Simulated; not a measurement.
Values are calculated unless marked as measured or tabulated.
Coulomb parameter of the 5f shell of the berkelium ion Bk3+ in the model configuration [Rn] 5f7 7s1, as a second difference U = [E(n + 1) + E(n - 1) - 2 E(n)] / (1)^2 with all orbitals relaxed. "Bare": the charge of the atom changes with n. "Screened": the 7s shell takes up the change at fixed total charge, which measures U(5f,5f) + U(7s,7s) - 2 U(5f,7s). Code: a radial shooting solver on a logarithmic mesh with Libxc functionals. Model: scalar-relativistic Kohn-Sham, PBE, spin-unpolarised, spherical densities, point nucleus.

case         configuration  E - E(n) (eV)
start         [Rn] 5f7 7s1          0.000
bare +1       [Rn] 5f8 7s1        -30.619
bare -1       [Rn] 5f6 7s1         46.254
screened +1       [Rn] 5f8        -10.377
screened -1   [Rn] 5f6 7s2         15.016

U(bare) = 15.635 eV, U(screened by 7s) = 4.640 eV, against the Slater integral F0(5f,5f) = 22.105 eV with frozen orbitals.

Timing: 5 timed runs behind this needed 0.19 to 0.21 s of wall time each (median 0.2 s), on one thread (processor not recorded).
